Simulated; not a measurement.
All-electron atom: Fm96+ in [He] 2s2.

All-electron calculation, scalar-relativistic Kohn-Sham, SCAN, spin-unpolarised, spherical densities, finite nucleus; meta-GGA in the generalised Kohn-Sham scheme; Fermi nuclear charge, rms radius 5.89 fm (estimated from 0.836 A^(1/3) + 0.57 fm). Program: a radial shooting solver on a logarithmic mesh with Libxc functionals.

Energy parts (eV):
part                      energy
total                 -400891.95
kinetic                568921.04
electron-nucleus      -975226.31
Hartree                  8336.62
exchange-correlation    -2923.31

Orbitals (lengths in bohr, moments of r in powers of bohr; <r^-3> diverges for s and p1/2; r(90%) holds 90 % of the orbital's charge):
orbital  occ.  eigenvalue (eV)  r(90%)  <r^-3>
1s          2        -156863.2  0.0224       -
2s          2        -39924.81  0.0762       -

The highest occupied level is 2s at -39925 eV. The density falls to 0.001 e/bohr^3 at r = 0.20 bohr.

Cost: the calculation behind this took 0.03 s of wall time on one thread (processor not recorded).
